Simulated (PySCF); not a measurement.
**Does the structure fit the spectrum?**

A compound C3H9NO3Si2 gives the data below (simulated from a calculation) and was assigned the structure `C=CO[Si@](O)([SiH3])C(N)=O`.

13C{1H} NMR (computed): δ 188.8 (CH), 175.3 (C), 30.5 (CH3).

1H NMR (400 MHz, computed): δ 9.26 (s, 1H), 5.24 (s, 3H), 4.90 (s, 1H), 2.69 (s, 3H), 2.01 (br s, 1H).

How the numbers were obtained: structure optimised with GFN2-xTB, σ from GIAO-PBE0/pcSseg-1, in PySCF 2.14.0 with density-fitted response routines (fast rotation and ring inversion assumed for equivalent nuclei, no relativistic terms, isolated molecule, one computed conformer).

Referencing at the same level of theory: 1H, 13C against TMS.

Q: Compare with the shifts computed for the proposed structure, pairing carbons in order of shift.

A: Mapped SMILES: `[CH2:1]=[CH:2][O:3][Si@:4]([OH:5])([SiH3:6])[C:7]([NH2:8])=[O:9]` (H(Xn): hydrogen on atom n).

```tsv
atom	computed for proposal	given list	difference
C7	185.2	188.8	-3.6
C2	151.8	175.3	-23.5
C1	101.3	30.5	+70.8
```

The rms difference is 43.1 ppm and the largest +70.8 ppm at C1 (β carbon of an enol-ether or enamine type C=C). The carbon types in order of shift don't match either: C, CH, CH2 for the proposal against CH, C, CH3 in the data. The proposal doesn't fit.

Q: Which isomer fits?

A: `C/C(C=O)=N/[Si@H](O)O[SiH3]`.

Carbon types of the structure: 1 × C, 1 × CH, 1 × CH3, leaving 5 H on heteroatoms. δC 188.8: aldehyde carbonyl carbon; low-lying n→π* states of the double bond to the heteroatom give a large paramagnetic term (-253 ppm). δC 175.3: C=N carbon. δC 30.5: methyl carbon; saturated and bonded to C and H only. δH 9.26: hydrogen on an aldehyde carbonyl carbon; deshielded by the polar, anisotropic C=O bond.

Other isomers checked: NC(=O)[Si@@H]1C[C@H]1[SiH](O)O (rms 101.5 ppm).

This is the structure that produced the data.

The OH or NH signal is concentration- and solvent-dependent in practice; the value given is the gas-phase one. Shifts are as computed. Against solution values, carbons near 30 ppm lie about +3 ppm off and those near 130 ppm about +5 ppm. Of 1309 compounds with measured shifts, 239 miss one by over three times the rms of a fit or turn the order of signals round; such compounds aren't used in these exercises. Multiplicities follow the n + 1 count of equivalent neighbours, as no J values were calculated; m marks all less simple cases, F and P coupling included.

Time and hardware: 3 timed runs behind this (PBE0/pcSseg-1 NMR shielding; inputs of 18 atoms) took 77 to 84 s of wall time each, on one thread of Arm Neoverse N1. The hosts were shared with other jobs, which can slow a run.
